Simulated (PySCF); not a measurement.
This triplet is an excited state, 0.42 eV above the relaxed singlet at the level PBE-D3(BJ)/def2-TZVP // PBE-D3(BJ)/def2-SVP (PySCF).

Cartesian coordinates (Å):
```xyz
13

Ni    -0.0015     0.0068    -0.0014
C      2.0299     0.1789    -1.3013
N      1.9643     0.4343     0.0014
N      0.8544    -0.1766    -1.8103
H      2.9675     0.2537    -1.9011
H      2.8248     0.7144     0.4784
H      0.8103    -0.3936    -2.8090
C     -2.0295    -0.1806     1.3016
N     -1.9653    -0.4294    -0.0024
N     -0.8563     0.1855     1.8085
H     -2.9638    -0.2702     1.9044
H     -2.8237    -0.7197    -0.4773
H     -0.8111     0.3969     2.8083
```
Charge 0, spin multiplicity 3.

### Question
Predict the charge on the central atom (Mulliken), dipole moment, spin population on the central atom (Mulliken), highest occupied spin orbital and total energy from TPSSh-D3(BJ)/def2-TZVP // PBE-D3(BJ)/def2-SVP run with PySCF.

### Answer

```json
{
 "charge on the central atom (Mulliken)": "0.46 e",
 "dipole_moment": "0.03 D",
 "spin population on the central atom (Mulliken)": "1.55",
 "highest_occupied_spin_orbital": "-5.32 eV",
 "total_energy": "-1807.3555 Ha"
}
```
